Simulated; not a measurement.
Gas-phase electronic energies from the program, PBE0-D4/def2-TZVP geometries. CCSD(T)/CBS adds triple-zeta CCSD(T) − MP2 to the extrapolated MP2 energy (def2 sets, frozen cores). This one scheme is used for every species. DFT in def2-TZVPP. Each species was taken in one conformer, which may not be the lowest.

`BNCS` + `BO` → `BOB` + `NCS`  (ligand exchange at a B–N bond)

Q: Is it downhill or uphill in electronic energy at CCSD(T)/CBS, and by how much? (Best estimate.)

A: the program gave: Uphill: ΔE = +49.6 kJ/mol.

Q: What do these levels give: B97M-V, PBE0, RPA@PBE/def2-TZVPP, CCSD/def2-SVP, CCSD(T)/def2-SVP, HF/CBS(def2)? (Estimate.)

A: the program gave: B97M-V 51.4, PBE0 56.0, RPA@PBE/def2-TZVPP 51.0, CCSD/def2-SVP 57.9, CCSD(T)/def2-SVP 61.3, HF/CBS(def2) 25.8 kJ/mol.

Q: What do rigid-rotor, harmonic-oscillator terms from PBE0-D4/def2-TZVP frequencies (298.15 K, 1 bar) make of the CCSD(T)/CBS value? (Estimate.)

A: The calculation gave: ΔZPE = -4.3 kJ/mol, ΔH = +46.6 kJ/mol, ΔS = 7 J/(mol·K), ΔG = +44.5 kJ/mol.

Largest T1 diagnostic among the species: 0.014.

In def2-TZVPP, CCSD(T) changes the Hartree–Fock value by +25.0 kJ/mol (the triples alone add +3.9 kJ/mol) and MP2 changes it by +25.5 kJ/mol. From r2SCAN to r2SCAN0 (25 % exact exchange), in def2-TZVPP and without D4, ΔE moves by −4.4 kJ/mol.

Wall times of runs on species here (5 to 10 atoms): CCSD(T)/def2-SVP single point (4 runs), 0.3 to 4.5 s each; PBE0-D4/def2-TZVP vibrational analysis (4 runs), 13 s to 2.9 min each. They ran on 2 to 4 threads of various Arm Neoverse and Intel Xeon processors (where recorded). Some hosts were shared, and the program was a development build.
